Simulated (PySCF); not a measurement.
The PySCF input:
```python
from pyscf import gto, scf, dft

mol = gto.M(
    atom='''
F    -1.42154176   -1.23245128   -0.09967212
B    -0.80422778   -0.04353446   -0.04293697
F    -1.54844616    1.07167991   -0.05889277
B     0.80422778    0.04353446    0.04293697
F     1.54844616   -1.07167991    0.05889277
F     1.42154176    1.23245128    0.09967212
''',
    basis='6-31g*',
    spin=2,
    verbose=3,
)

mf = dft.UKS(mol)
mf.xc = 'wb97x_v'
mf.kernel()
```

### Question
What Mulliken (on the basis functions themselves) charges in atom order does WB97X-V/6-31G* (PySCF) give?

### Answer
F1 -0.22, B2 0.44, F3 -0.22, B4 0.44, F5 -0.22, F6 -0.22

### Question
Estimate the dipole moment that WB97X-V/6-31G* returns for this input.

### Answer
0.00 D

### Question
Estimate the total energy that WB97X-V/6-31G* returns for this input.

### Answer
-448.9429 Eh

These values belong to the state on which the SCF converged, which isn't shown to be the lowest.
